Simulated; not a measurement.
Reactions of CH$_{8}$B$_{2}$SSi, SMILES `BS[SiH2]BC`.

Computed with an electronic-structure code on PBE0-D4/def2-TZVP structures; ΔE is electronic, products minus reactants. CCSD(T)/CBS adds triple-zeta CCSD(T) − MP2 to the extrapolated MP2 energy (def2 sets, frozen cores). This one scheme is used for every species, atoms too. Functionals use def2-TZVPP. B3LYP here is the variant with VWN-RPA as its local correlation; programs differ in this. No spin–orbit coupling; open shells (•) take unrestricted orbitals. Spin–orbit coupling would lower the free atoms: a little for B, C, S, Si. Bonds to Se are less sure, by a few kJ/mol each and by 10 to 20 or more in all where they break to atoms, as the def2 sets lack core-valence functions. Scalar relativity is left out up to krypton. Each species was taken in one conformer, which may not be the lowest.

| reaction | B3LYP-D4 (kcal/mol) | PBE-D4 (kcal/mol) | r2SCAN-D4 (kcal/mol) | CCSD/CBS(def2) (kcal/mol) | CCSD(T)/CBS(def2) (kcal/mol) |
| --- | --- | --- | --- | --- | --- |
| `BS[SiH2]BC` + `[SiH3][SiH3]` → `BS[SiH2][SiH2][SiH3]` + `BC` | -5.9 | -6.0 | -5.8 | -5.8 | -6.1 |
| `BS[SiH2]BC` + `C[SiH3]` → `BS[SiH2][SiH2]C` + `BC` | -4.0 | -4.1 | -3.8 | -3.9 | -3.9 |
| `BS[SiH2]BC` → 2 B• + C• + 8 H• + S• + Si• | 1075.2 | 1082.9 | 1080.6 | 1055.5 | 1067.7 |
| `BS[SiH2]BC` + H₂ → `CB[SiH3]` + `BS` | 7.6 | 9.1 | 8.7 | 6.8 | 8.4 |
| `BS[SiH2]BC` + `CC[SeH]` → `B[Se]CC` + `CB[SiH2]S` | -1.0 | -1.3 | -1.6 | -2.2 | -2.1 |
| `BS[SiH2]BC` + CH₄ → `BS[SiH2]C` + `BC` | -1.7 | 0.5 | -1.5 | -3.3 | -2.6 |
| `BS[SiH2]BC` → `BSBC` + `[SiH2]` | 46.7 | 50.5 | 52.8 | 46.1 | 47.4 |
| `BS[SiH2]BC` + CH₃SH → `CB[SiH2]SC` + `BS` | -1.8 | -1.8 | -2.1 | -1.8 | -1.7 |
| `BS[SiH2]BC` + NH₃ → `CB[SiH2]N` + `BS` | 3.3 | 5.6 | 4.1 | 3.0 | 4.1 |
| `BS[SiH2]BC` + `CCO[SiH3]` → `B[SiH2]OCC` + `CB[SiH2]S` | 28.8 | 28.8 | 29.2 | 27.7 | 28.8 |

Largest T1 diagnostic: 0.015, for `BS[SiH2][SiH2][SiH3]`.

Wall times of runs on species here (2 to 14 atoms): PBE-D4/def2-TZVPP single point (22 runs), 0.1 to 5.5 s each; PBE0-D4/def2-TZVPP single point (22 runs), 0.05 to 6.5 s each; r2SCAN-D4/def2-TZVPP single point (22 runs), 0.2 to 10 s each; PBE0-D4/def2-TZVP relaxation (22 runs), 0.15 s to 2.5 min each; PBE0-D4/def2-TZVP vibrational analysis (19 runs), 0.15 s to 5.1 min each; CCSD(T)/def2-TZVPP single point (22 runs), 0.1 s to 9.4 min each. They ran on 2 to 4 threads of various AMD EPYC, Arm Neoverse and Intel Xeon processors (where recorded). Some hosts were shared, and the program was a development build.
